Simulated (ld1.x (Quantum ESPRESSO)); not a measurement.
Values are calculated unless marked as measured or tabulated.
# Pseudopotentials across the periodic table

Generated with ld1.x 7.5 (TM, RRKJ, ultrasoft, PAW), atompaw 4.2 or ONCVPSP 4.0.1. The cutoff is in Ry: for ld1.x and atompaw files where the sum of valence levels is converged to 10 mRy in a Bessel basis, for ONCV files where the hardest occupied wave has 1 mHa per electron of residual kinetic energy. The error is the largest all-electron minus pseudo excitation energy over each file’s own test configurations (ionisations up to +4, promotions, holes and added fractions of an electron), all of which were solved. The labels leave out finer settings (local radius, basis sizes, second energies), which also bear on the numbers. Spin-polarised tests are not counted. The rows are a selection from randomly drawn settings: files with unsolved tests, undetermined cutoffs or missed reference levels are left out.

| element | potential | cutoff (Ry) | largest error (meV) | bound ghosts |
| --- | --- | --- | --- | --- |
| V | TM, PBE, scalar-relativistic, rc 1.50/1.10/2.15 (spd), local smoothed, core correction yes, reference 3s2 3p6 3d3 4s0 4p0 | 80 | +357 | none |
| Ni | RRKJ, BP86, scalar-relativistic, rc 2.00/2.50/0.80 (spd), local s, core correction yes, reference 3d8 4s2 4p0 | 260 | -461 | none |
| Ge | PAW, LDA (PZ), scalar-relativistic, rc 1.25/1.20/1.35 (spd), local smoothed, core correction no, reference 3s2 3p6 3d10 4s1 4p3 | 100 | -84 | none |
| Au | TM, PBEsol, scalar-relativistic, rc 1.80/1.25/2.05 (spd), local s, core correction yes, reference 5p6 5d10 6s1 6p0 | 120 | -546 | none |
| Np | TM semilocal, Wu–Cohen, scalar-relativistic, rc 3.10/1.80/3.36/1.80 (spdf), local f, core correction no, reference 5f4 6p6 6d1 7s2 7p0 | 90 | -87 | none |

Fill in the row for V: RRKJ, LDA (PZ), scalar-relativistic, rc 1.20/1.40/2.20 (spd), local p, core correction no, reference 3s2 3p6 3d3 4s0 4p0.

cutoff 90 Ry, largest error +461 meV, bound ghosts: none.

Fill in the row for V: PAW, PBEsol, scalar-relativistic, rc 1.65/1.65/1.50 (spd), local smoothed, core correction yes, reference 3s2 3p6 3d3 4s2 4p0.

cutoff 45 Ry, largest error +2.0 meV, bound ghosts: none.

Run times: 7 timed runs behind this took 1.4 to 3.1 s of wall time each (median 1.8 s), on one thread (processor not recorded).
